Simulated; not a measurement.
The aim was a calculation of CH2N, charge +1, singlet, geometry from GFN2-xTB with WB97X/STO-3G run with an electronic-structure code.

Input for the program:
Input:
```yaml
crystal:
  periodic: [true, true, true]
  atoms:
    - {symbol: C, position_ang: [-0.00000000, -0.00000000, -0.60033760]}
    - {symbol: N, position_ang: [0.00000000, 0.00000000, 0.53266898]}
    - {symbol: H, position_ang: [-0.00000000, -0.00000000, -1.67489223]}
    - {symbol: H, position_ang: [0.00000000, 0.00000000, 1.54823496]}
basis:
  gaussian:
    orbitals: STO-3G
hamiltonian:
  xc: {name: wB97X}
total_charge: 1
```

The log (banner, timings and long lists left out):

```
Error: YAML parse error: error: line 2 column 3: crystal: missing field `lattice` (a structure is typed as `lattice` and `atoms`, a molecule's as `atoms` in Å alone, or read from a run's directory, `checkpoint`)
 --> <input>:2:3
  |
1 | crystal:
2 |   periodic: [true, true, true]
  |   ^ crystal: missing field `lattice` (a structure is typed as `lattice` and `atoms`, a molecule's as `atoms` in Å alone, or read from a run's directory, `checkpoint`)
3 |   atoms:
4 |     - {symbol: C, position_ang: [-0.00000000, -0.00000000, -0.60033…
  |
```

Why isn't this the intended calculation, and what should change?

periodic was left true beside a Gaussian basis. The program stops before any SCF cycle: `Error: YAML parse error: error: line 2 column 3: crystal: missing field 'lattice' (a structure is typed as 'lattice' and 'atoms', a molecule's as 'atoms' in Å alone, or read from a run's directory, 'checkpoint')`. Mend: periodic: [false, false, false].
```diff
 crystal:
-  periodic: [true, true, true]
+  periodic: [false, false, false]
   atoms:
```
The mended run converges to -92.49704 Eh.
